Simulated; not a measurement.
Results at the PBE0-D4/def2-TZVP geometry: HOMO–LUMO gap (PBE0/def2-TZVPP) 6.02 eV; size of the dipole moment (PBE/def2-TZVPP) 1.79 D; LUMO energy (B3LYP/def2-TZVPP) -0.54 eV.

Each molecule was computed in one conformer, which needn't be the lowest.

Question: Which molecule gave them?
A. `CC1(N)CC1=N`
B. `C1C[SiH2]CO1`
C. `CNCC=C=N`
D. `C=C(C)NC=N`

Answer: A. The others give `C=C(C)NC=N`: 6.11, 2.14, -0.20; `CNCC=C=N`: 6.36, 1.79, -0.35; `C1C[SiH2]CO1`: 7.78, 0.95, 0.32.

B3LYP here is the variant with VWN-RPA as its local correlation; programs differ in this.

Wall time of a run on species here: PBE0-D4/def2-TZVP vibrational analysis, 3.1 min. It ran on 4 threads (processor not recorded). Development build of the program.
